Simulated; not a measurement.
Gas-phase electronic energies from the program, PBE0-D4/def2-TZVP geometries. CBS: MP2 limit from def2 TZ/QZ plus the TZ coupled-cluster correction, frozen cores. Functionals use def2-TZVPP. B3LYP here is the variant with VWN-RPA as its local correlation; programs differ in this. Elements past krypton have def2 core potentials. For Sn outer-core shells are correlated without core-valence functions, which leaves a few kJ/mol of doubt a bond. Each species was taken in one conformer, which may not be the lowest. Close contacts that the SMILES don't draw, and that count in the energies: Cl···Al 2.50 Å in `[SiH3][CH2][AlH][SiH2]Cl`.

Reaction (substitution at a C–Al bond): `[SiH3][CH2][AlH][SiH2]Cl` + `[OH][SnH3]` → `[SiH3]C[O][SnH3]` + `[AlH2][SiH2]Cl`

(1) Is it downhill or uphill in electronic energy at CCSD(T)/CBS, and by how much? (Estimate.)

(2) What do these levels give: PBE-D4, B3LYP-D4, ωB97M-V, PBE, r2SCAN, B3LYP, MP2/def2-TZVPP, HF/def2-QZVPP, MP2/def2-QZVPP, SCS-MP2/def2-QZVPP, HF/CBS(def2), MP2/CBS(def2)? (Estimate.)

Largest T1 diagnostic among the species: 0.014.

## Answers

(1) The calculation gave: Uphill: ΔE = +30.6 kcal/mol.

(2) The calculation gave: PBE-D4 31.2, B3LYP-D4 28.2, ωB97M-V 32.0, PBE 29.9, r2SCAN 31.8, B3LYP 26.0, MP2/def2-TZVPP 32.6, HF/def2-QZVPP 20.9, MP2/def2-QZVPP 32.9, SCS-MP2/def2-QZVPP 29.6, HF/CBS(def2) 20.8, MP2/CBS(def2) 33.1 kcal/mol.

In def2-TZVPP, CCSD(T) changes the Hartree–Fock value by +9.1 kcal/mol (the triples alone add +1.3 kcal/mol) and MP2 changes it by +11.6 kcal/mol. The D4 term adds +2.2 kcal/mol with B3LYP and +1.2 kcal/mol with PBE0; it sums over pairs of atoms, weighted by their polarisabilities, and B3LYP, whose exchange is more repulsive, gets the larger term.

Wall-clock times of runs on species here (6 to 13 atoms): PBE-D4/def2-TZVPP single point (4 runs), 0.8 to 4.6 s each; B97M-V/def2-TZVPP single point (2 runs), 2.5 to 8.5 s each; wB97M-V/def2-TZVPP single point (4 runs), 3.2 to 24 s each; MP2/def2-QZVPP single point (3 runs), 12 to 47 s each; PBE0-D4/def2-TZVP relaxation (4 runs), 5.5 to 87 s each; CCSD(T)/def2-TZVPP single point (4 runs), 9 s to 17 min each. They ran on 2 to 4 threads of Arm Neoverse V1. The hosts were shared with other jobs. The program was a development build.
